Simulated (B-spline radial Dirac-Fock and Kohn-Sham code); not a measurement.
## Ionisation of each subshell: Er²⁺

System: the Er²⁺ ion in the configuration [Xe] 4f12, inside a Watson sphere of charge -2 and radius 2.7 Å (a model of the Madelung potential; inside it an electron's potential energy is raised by 10.7 eV); nuclear rms radius 5.2516 fm (A = 166).

These are calculated numbers from a radial B-spline solver; the model is multi-electron Dirac-Fock with separately optimised hole states, Breit and Lamb-shift corrections added in first order. Electron correlation is not included. Energies are counted from the vacuum level.

All terms are in eV, carry their sign (relaxation lowers the binding energy) and add up to the binding energy; ⟨r⟩ is the mean radius of the orbital in the initial state.

```csv
subshell,−ε (Koopmans),relaxation,Breit,QED,binding energy,⟨r⟩ (bohr)
1s,57834.1,-83.31,-173.33,-90.17,57487.3,0.020
2s,9843.3,-49.57,-18.64,-12.64,9762.4,0.086
2p1/2,9353.2,-53.71,-30.92,0.29,9268.9,0.072
2p3/2,8434.1,-51.28,-19.32,-1.05,8362.4,0.079
3s,2262.2,-28.21,-3.26,-2.86,2227.8,0.224
3p1/2,2047.5,-29.03,-5.61,0.00,2012.9,0.214
3p3/2,1850.9,-27.81,-3.23,-0.26,1819.6,0.228
3d3/2,1488.9,-30.11,-2.33,0.22,1456.7,0.201
3d5/2,1446.4,-29.65,-1.43,0.11,1415.4,0.205
4s,475.2,-11.84,-0.66,-0.67,462.0,0.509
4p1/2,388.0,-11.51,-1.13,0.01,375.4,0.519
4p3/2,343.4,-10.55,-0.58,-0.05,332.2,0.549
4d3/2,199.3,-9.81,-0.30,0.05,189.2,0.580
4d5/2,191.0,-9.46,-0.12,0.02,181.4,0.591
4f,16.78,-6.60,0.10,0.02,10.30,0.796
5s,66.27,-1.55,-0.09,-0.10,64.52,1.280
5p1/2,40.10,-1.26,-0.12,0.00,38.72,1.433
5p3/2,34.40,-1.02,-0.05,0.00,33.33,1.536
```

For the deepest level, K (1s), the Breit terms make up -0.302 % of the binding energy, QED -0.157 % and orbital relaxation -0.145 %.

Spin-orbit splittings: 2p 906.4 eV, 3p 193.2 eV, 3d 41.25 eV, 4p 43.14 eV, 4d 7.80 eV, 5p 5.39 eV.
